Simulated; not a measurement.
(MeMg-mu-H)2 (C2H8Mg2), relaxed as a singlet with RKS B3LYP-D4/def2-SVP, starting from the GFN1-xTB geometry. Force threshold 0.02 eV/Å.

Start:

Cartesian coordinates in Å:
```
Mg 0.5265 -0.1621 1.2812
C 1.3095 -0.8581 3.0596
H -1.2621 0.0558 0.5526
Mg -0.5262 0.4731 -1.1975
C -1.3052 0.7706 -3.0842
H 1.2616 0.3034 -0.4553
H 0.7626 -0.4875 3.9264
H 2.3582 -0.5873 3.1795
H 1.2422 -1.9488 3.0648
H -0.5645 1.1856 -3.7671
H -1.6384 -0.1861 -3.4918
H -2.1642 1.4413 -3.0682
```

Question: Estimate the energy that the relaxation releases and the steps that it takes.

Answer: 2.3 kcal/mol, in 7 steps; 12 s on 4 threads of Arm Neoverse V2 on a shared host. The force fell under the threshold at step 4, but the optimiser went on and released 0.002 eV more. No frequencies were taken in this run, so the end may be a saddle point.

Question: Does the start keep its bonding?

Answer: By distances, no bond broke or formed. The bond that changes most is H3–Mg4, from 1.94 to 1.88 Å (atoms count from 1).

Question: Predict the relaxed structure.

Answer: 
```xyz
12

Mg    0.5373   -0.3130    1.2554
C     1.3289   -0.8351    3.1203
H    -1.1596   -0.0879    0.4698
Mg   -0.5277    0.3538   -1.2486
C    -1.3288    0.8269   -3.1226
H     1.1692    0.1371   -0.4609
H     0.7526   -0.3947    3.9531
H     2.3759   -0.5042    3.2359
H     1.3204   -1.9296    3.2728
H    -0.5809    1.2871   -3.7917
H    -1.7117   -0.0720   -3.6389
H    -2.1756    1.5316   -3.0447
```
Bond lengths (bridged metal pairs left out): 2 × C–Mg 2.09 Å; 6 × C–H 1.10 to 1.11 Å; 4 × H–Mg 1.88 Å.
